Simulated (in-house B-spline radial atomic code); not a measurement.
## OEP/ALDAx excitations of Rn⁸⁺

Method: OEP/ALDAx. Computed with an all-electron radial atomic-structure program (B-spline basis): linear response of the closed shell [Xe] 4f14 5d10 with the adiabatic LDA exchange kernel on the exchange-only optimised effective potential; scalar-relativistic (spin-free one-electron X2C), finite nucleus, no spin-orbit coupling, no double excitations, S, P, D and F terms only; shells from n = 3 respond. Only terms of natural parity with L up to 3 were computed.

Spin-orbit coupling is strong here, so these LS terms don't match observed levels.

Command:
```bash
python run_td.py task.json out
```
Settings (radii: box in bohr, nucleus in fm):
```
Z                        86
electrons                78
configuration            [Xe] 4f14 5d10
hamiltonian              x2c
method                   oep
box_radius               11.59
rms_radius               5.6915
intervals                99
```

Cost of the run: 6.7 s on 1 thread of Intel(R) Xeon(R) Platinum 8488C (Sapphire Rapids), on a shared host.

The lowest states, in the order of their Tamm-Dancoff energies; the method's threshold (minus the highest occupied level) is 156.95 eV. Labels give the largest channel, * marks a mixed state, and oscillator strengths are full-response dipole values. Semilocal kernels can invert the small singlet-triplet splittings of Rydberg terms. Energies in eV:

```csv
state,full response,Tamm-Dancoff,oscillator strength
5d → 6s 3D,?,?,-
5d → 6s 1D,36.49,36.53,-
5d → 6p 3P,55.78,55.81,-
5d → 6p 3F,?,?,-
5d → 6p 1F,56.94,56.94,-
5d → 6p 1P,58.12,58.22,1.19
5d → 5f 3P,70.93,70.98,-
5d → 5f 3F,72.16,72.18,-
5d → 5f 1F,74.43,74.49,-
5d → 6d 3S,80.50,80.53,-
5d → 6d 3D,81.73,81.73,-
5d → 6d 1D,82.38,82.40,-
5d → 5f 1P,84.84,86.41,8.42
5d → 6d 1S,86.78,87.26,-
5d → 7s 3D,90.03,90.04,-
5d → 7s 1D,90.31,90.32,-
```

Problem. Where does 5d → 6p 3F lie?

Solution. At 56.20 eV in full response, 56.21 eV in Tamm-Dancoff.

Problem. Where does 5d → 6s 3D lie?

Solution. At 35.17 eV in full response, 35.19 eV in Tamm-Dancoff.

Problem. How large is the singlet-triplet splitting of 5d → 6s (D terms) in Tamm-Dancoff?

Solution. 1.34 eV, from the unrounded values.

Problem. What polarisabilities and dispersion coefficient does the method give?

Solution. Dipole 1.491 bohr³, quadrupole 2.248 bohr⁵, C6 5.6 hartree·bohr⁶ for two such species.
